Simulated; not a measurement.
Q: These are the eigenvalues of the occupied orbitals of an atom or ion with whole-number occupations (hartree). Calculated with a radial shooting solver on a logarithmic mesh with Libxc functionals: scalar-relativistic Kohn-Sham, PBE, spin-polarised, spherical densities, finite nucleus; Fermi nuclear charge, rms radius of each element as measured or else 0.836 A^(1/3) + 0.57 fm.

1s up: -4636.878
1s down: -4636.865
2s up: -900.8366
2s down: -900.8297
2p up: -745.3782
2p down: -745.3679
3s up: -250.3794
3s down: -250.3712
3p up: -207.5031
3p down: -207.4941
3d up: -172.1007
3d down: -172.0920
4s up: -84.76180
4s down: -84.74782
4p up: -70.65589
4p down: -70.64108
4d up: -57.11284
4d down: -57.09605
4f up: -43.07029
4f down: -43.05253
5s up: -38.00796
5s down: -37.92788
5p up: -33.00737
5p down: -32.92238

Which element is it, and in what charge state? The configuration may be excited. Open shells, if any, are filled with parallel spins first.

A: Z = 95, americium, charge +28: Am28+ in [Kr] 4d10 4f14 5s2 5p5. The list shows which subshells hold electrons but not how many an open one holds; the 1s level, -4636.9 hartree, gives Z - s = 96.3 by -(Z - s)^2/2, which with screening and relativity narrows Z to a few neighbours, and the depths of the outer levels then fix element, charge and occupations together.

Cost: the calculation behind this took 0.26 s on one thread (processor not recorded).
